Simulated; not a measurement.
Total energies of `CC(C)[NH][Hf]([Cl])([Cl])[Cl]`.

Z-matrix (Å, degrees):
```
Hf
Cl 1 2.337
N 1 1.992 2 104.6
Cl 1 2.348 2 111.7 3 -118.4
Cl 1 2.349 2 111.7 3 118.3
C 1 3.177 2 124.1 3 0.7
H 1 2.599 2 84.0 3 0.2
C 6 1.520 1 122.2 2 69.9
C 6 1.518 1 82.8 2 -179.3
H 6 1.099 1 119.9 2 -72.7
H 8 1.093 6 111.2 1 -85.2
H 8 1.093 6 110.7 1 154.9
H 8 1.093 6 110.3 1 34.8
H 9 1.095 6 110.8 1 -61.6
H 9 1.094 6 111.4 1 59.9
H 9 1.091 6 110.6 1 179.4
```

The species carries charge 0 and has multiplicity 1. Correlated methods include outer-core shells of Hf, which these sets cover unevenly. Hf: def2 effective core potential. The geometry is a stationary point of PBE0-D4/def2-TZVP. It is one conformer, not always the lowest. Basis def2-TZVPP, the Gaussian-basis code of the program.

RPA on PBE orbitals: Hartree–Fock energy of these orbitals -1599.00429 Eh, correlation -2.60900 Eh (frozen core).

```csv
functional,energy without D4 (Eh),D4 term (kJ/mol)
revPBE,-1602.65139,-123.5
PBE-QIDH,-1601.89766,–
```

Task: Give the same for LDA (SPW92), PBE, BLYP, r2SCAN, B97M-V, PBE0, B3LYP, r2SCANh, r2SCAN0, HSE06 (plane-wave form), BHLYP, CAM-B3LYP, LC-ωPBE, ωB97X-V, ωB97M-V, B2PLYP. (An estimate is asked.)

Result: the program gave:
```csv
functional,energy without D4 (Eh),D4 term (kJ/mol)
LDA (SPW92),-1596.77833,–
PBE,-1602.13804,-47.4
BLYP,-1602.79287,-98.2
r2SCAN,-1602.75387,-13.0
B97M-V,-1602.57487,–
PBE0,-1602.24256,-41.6
B3LYP,-1602.98478,-75.5
r2SCANh,-1602.72465,-14.1
r2SCAN0,-1602.68294,-15.5
HSE06 (plane-wave form),-1602.20802,-39.3
BHLYP,-1602.70758,-63.4
CAM-B3LYP,-1602.82309,-43.2
LC-ωPBE,-1602.45261,–
ωB97X-V,-1602.64488,–
ωB97M-V,-1602.68903,–
B2PLYP,-1602.27341,–
```

B3LYP takes the VWN-RPA correlation (the form of Gaussian; ORCA's B3LYP/G). HSE06 is the plane-wave form, built on full-range PBE exchange. The double hybrids freeze the cores in their second-order part.

LC-ωPBE has ω = 0.4 bohr⁻¹.

Wall-clock times of runs on this molecule (16 atoms): PBE0-D4/def2-TZVPP single point, 10 s; B97M-V/def2-TZVPP single point, 14 s; LC-wPBE/def2-TZVPP single point, 15 s; wB97M-V/def2-TZVPP single point, 17 s; PBE0-D4/def2-TZVP relaxation, 56 s; PBE0-D4/def2-TZVP vibrational analysis, 3.8 min. They ran on one NVIDIA H100 GPU, with 5 threads of AMD EPYC 7R13. The hosts and some GPUs were shared with other jobs. The program was a development build.
